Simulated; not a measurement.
All-electron atom: neutral darmstadtium in [Hg] 5f14 6p5.75 6d9 7s1.25 (fractional occupations, a model configuration).

Method: Dirac Kohn-Sham, PBE, spin-unpolarised, spherical densities, point nucleus; open shells fill j = l - 1/2 first; computed with a radial shooting solver on a logarithmic mesh with Libxc functionals.

Energy parts (eV):
part                       energy
total                 -1229799.81
kinetic                1757381.02
electron-nucleus      -3409447.31
Hartree                 440773.06
exchange-correlation    -18506.58

Orbitals (lengths in bohr, moments of r in powers of bohr; <r^-3> diverges for s and p1/2):
| orbital | occ. | eigenvalue (eV) | <r^-3> |
|---|---|---|---|
| 1s1/2 | 2 | -183489.3 | - |
| 2s1/2 | 2 | -36952.00 | - |
| 2p1/2 | 2 | -35763.20 | - |
| 2p3/2 | 4 | -25929.88 | 69060 |
| 3s1/2 | 2 | -9835.340 | - |
| 3p1/2 | 2 | -9309.903 | - |
| 3p3/2 | 4 | -6941.065 | 18600 |
| 3d3/2 | 4 | -6199.459 | 3366 |
| 3d5/2 | 6 | -5787.862 | 2276 |
| 4s1/2 | 2 | -2772.907 | - |
| 4p1/2 | 2 | -2527.552 | - |
| 4p3/2 | 4 | -1857.858 | 5404 |
| 4d3/2 | 4 | -1499.375 | 953.1 |
| 4d5/2 | 6 | -1389.800 | 621.6 |
| 4f5/2 | 6 | -918.7642 | 168.0 |
| 4f7/2 | 8 | -886.7882 | 152.7 |
| 5s1/2 | 2 | -700.5445 | - |
| 5p1/2 | 2 | -594.3680 | - |
| 5p3/2 | 4 | -405.9142 | 1512 |
| 5d3/2 | 4 | -257.8530 | 238.8 |
| 5d5/2 | 6 | -231.0657 | 152.3 |
| 5f5/2 | 6 | -58.4878 | 29.21 |
| 5f7/2 | 8 | -53.1336 | 25.99 |
| 6s1/2 | 2 | -118.9885 | - |
| 6p1/2 | 2 | -82.5783 | - |
| 6p3/2 | 3.75 | -45.7551 | 272.2 |
| 6d3/2 | 4 | -7.5791 | 23.36 |
| 6d5/2 | 5 | -5.1301 | 13.16 |
| 7s1/2 | 1.25 | -8.2895 | - |

The highest occupied level is 6d5/2 at -5.130 eV. Summed over all electrons, <r^2> = 80.25 bohr^2, which gives a Langevin (diamagnetic) susceptibility term of -63.6 x 10^-6 cm^3/mol. The density falls to 0.001 e/bohr^3 at r = 4.45 bohr.

Cost: the calculation behind this took 0.2 s of wall time on one thread (processor not recorded).
